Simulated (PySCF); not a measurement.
Species: C7H10F2O.
Atom-mapped SMILES: `[CH3:1][O:2][C@@H:3]1[CH2:4][CH2:5][CH:6]=[C:7]1[CH:8]([F:9])[F:10]` (hydrogens: H11, H12, H13 on C1; H14 on C3; H15, H16 on C4; H17, H18 on C5; H19 on C6; H20 on C8)

A GFN2-xTB structure was refined with PBE0-D3(BJ)/def2-SVP geometry optimisation, gas phase (PySCF 2.14.0). Its GFN2-xTB values:

| coordinate | GFN2-xTB |
| --- | --- |
| C1–O2 | 1.406 Å |
| C1–H11 | 1.097 Å |
| C1–H12 | 1.095 Å |
| O2–C3 | 1.412 Å |
| C3–C4 | 1.546 Å |
| C3–C7 | 1.510 Å |
| C3–H14 | 1.104 Å |
| C4–H15 | 1.090 Å |
| C4–H16 | 1.088 Å |
| C5–C6 | 1.495 Å |
| C5–H17 | 1.093 Å |
| C5–H18 | 1.090 Å |
| C6=C7 | 1.324 Å |
| C6–H19 | 1.076 Å |
| C8–F9 | 1.364 Å |
| C8–F10 | 1.355 Å |
| O2–C3–C4 | 114.2° |
| C3–C7–C8 | 119.3° |
| C4–C5–C6 | 104.0° |
| C5–C6–C7 | 112.0° |
| C6–C7–C8 | 128.3° |
| C7–C8–F9 | 110.8° |
| C7–C8–F10 | 112.0° |
| F9–C8–F10 | 105.8° |
| O2–C3–C4–C5 | -134° |
| O2–C3–C7–C6 | 132° |
| C3–C4–C5–C6 | 16° |
| C6–C7–C8–F9 | 111° |

Question: How do these coordinates change at the PBE0-D3(BJ)/def2-SVP level?

Answer: 
```
 coordinate  PBE0-D3(BJ)/def2-SVP (Å or °)  change
     C6–H19                          1.092  +0.016
     C5–H17                          1.105  +0.012
     C5–H18                          1.102  +0.012
     C4–H15                          1.102  +0.012
     C1–H12                          1.107  +0.012
     C1–H11                          1.108  +0.011
     C4–H16                          1.099  +0.011
      C6=C7                          1.335  +0.011
      C1–O2                          1.395  -0.011
      O2–C3                          1.403  -0.009
     C3–H14                          1.112  +0.008
      C3–C7                          1.503  -0.007
      C3–C4                          1.541  -0.005
      C5–C6                          1.500  +0.005
     C8–F10                          1.351  -0.004
      C8–F9                          1.360  -0.004
  F9–C8–F10                          107.8    +2.0
   C3–C7–C8                          120.6    +1.3
   C7–C8–F9                          109.8    -1.0
   C6–C7–C8                          127.3    -1.0
  C7–C8–F10                          111.2    -0.8
   C4–C5–C6                          103.3    -0.7
   O2–C3–C4                          114.7    +0.5
   C5–C6–C7                          111.6    -0.4
C6–C7–C8–F9                            117      +6
O2–C3–C4–C5                           -139      -5
C3–C4–C5–C6                             20      +4
O2–C3–C7–C6                            136      +4
```

The energy falls by 1.3 kcal/mol over 10 energy and gradient evaluations, the largest force component goes from 0.0156 to 3.7e-04 Eh/bohr, and the atoms move by 0.090 Å rms after alignment. The bond that changes most is C6–H19 (alkene CH carbon to vinylic hydrogen), which lengthens by 0.016 Å. Bonds longer at the end by more than 0.005 Å: 11 of 20; shorter: 3. Rotational constants go from 1699, 1060, 731.5 to 1709, 1082, 732.4 MHz.

The run used 190 basis functions and 66 SCF cycles in all. The run took about 6 min of CPU time (one thread, shared machine).

Stationary, but not proved a minimum. One conformer, not necessarily the lowest.
